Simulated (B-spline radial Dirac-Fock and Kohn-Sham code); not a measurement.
**Electron-impact ionisation of Yb⁺**

System: the Yb⁺ ion, [Xe] 4f14 6s1.

Input of the calculation (task.json; shells as n, l, electrons):

```json
{"items": [{
  "Z": 70,
  "q": 1,
  "cfg": [[1, 0, 2], [2, 0, 2], [2, 1, 6], [3, 0, 2], [3, 1, 6], [3, 2, 10], [4, 0, 2], [4, 1, 6], [4, 2, 10], [4, 3, 14], [5, 0, 2], [5, 1, 6], [6, 0, 1]],
  "A": 174,
  "rrms": 5.3108,
  "do": "impact",
  "T": [10.0, 15.0, 20.0, 30.0, 40.0, 50.0, 70.0, 100.0, 150.0, 200.0, 300.0, 500.0, 1000.0, 2000.0, 3000.0, 5000.0, 10000.0, 15000.0, 20000.0, 30000.0, 50000.0, 100000.0, 200000.0, 300000.0, 1000000.0],
  "ie": 12.1792
}]}
```

Launch: `python xray2_run.py task.json out`

Model: the relativistic binary-encounter-Bethe (RBEB) model with Dirac-Fock orbital kinetic energies; direct ionisation only. Program: an atomic code on a B-spline grid. For shells bound by less than 100 eV the term U + B of the denominator is divided by n when n is 3 or more, and by 2 for n = 1, 2 in singly charged ions. Excitation-autoionisation and multiple ionisation are left out; it is a semi-empirical estimate, least reliable for totals near the maximum.

Orbital inputs (open shells are filled statistically over j, and the NIST value is set on the highest orbital of the configuration average):

| subshell | N | B (eV) | source of B | U (eV) |
| --- | --- | --- | --- | --- |
| 1s | 2 | 61711.9 | Dirac-Fock −ε | 81860.4 |
| 2s | 2 | 10588.7 | Dirac-Fock −ε | 18941.1 |
| 2p1/2 | 2 | 10076.2 | Dirac-Fock −ε | 18823.7 |
| 2p3/2 | 4 | 9026.7 | Dirac-Fock −ε | 14932.6 |
| 3s | 2 | 2447.6 | Dirac-Fock −ε | 5940.0 |
| 3p1/2 | 2 | 2222.1 | Dirac-Fock −ε | 5811.3 |
| 3p3/2 | 4 | 1995.5 | Dirac-Fock −ε | 4884.5 |
| 3d3/2 | 4 | 1617.2 | Dirac-Fock −ε | 4710.0 |
| 3d5/2 | 6 | 1568.1 | Dirac-Fock −ε | 4499.8 |
| 4s | 2 | 514.6 | Dirac-Fock −ε | 1821.7 |
| 4p1/2 | 2 | 422.1 | Dirac-Fock −ε | 1709.7 |
| 4p3/2 | 4 | 370.4 | Dirac-Fock −ε | 1455.9 |
| 4d3/2 | 4 | 218.1 | Dirac-Fock −ε | 1245.2 |
| 4d5/2 | 6 | 208.4 | Dirac-Fock −ε | 1186.2 |
| 4f5/2 | 6 | 21.14 | Dirac-Fock −ε | 740.0 |
| 4f7/2 | 8 | 19.55 | Dirac-Fock −ε | 715.7 |
| 5s | 2 | 72.82 | Dirac-Fock −ε | 330.0 |
| 5p1/2 | 2 | 45.07 | Dirac-Fock −ε | 259.8 |
| 5p3/2 | 4 | 38.63 | Dirac-Fock −ε | 209.7 |
| 6s | 1 | 12.18 | NIST ionisation energy | 31.74 |

Inner-shell cross sections in barn (the model is not trusted for the total of d- and f-block atoms):

```tsv
T (eV)	K	L1	L2	L3	M4	M5
2000	–	–	–	–	2580	4810
3000	–	–	–	–	8020	13500
5000	–	–	–	–	12900	21100
10000	–	–	–	48.1	14700	23400
15000	–	64.4	80.6	270	13700	21700
20000	–	118	137	404	12500	19700
30000	–	173	193	523	10500	16500
50000	–	202	221	565	8110	12700
100000	2.81	194	209	512	5560	8680
200000	6.57	169	181	430	3970	6190
300000	8.17	156	167	394	3410	5320
1e+06	12.6	150	160	370	2840	4410
```
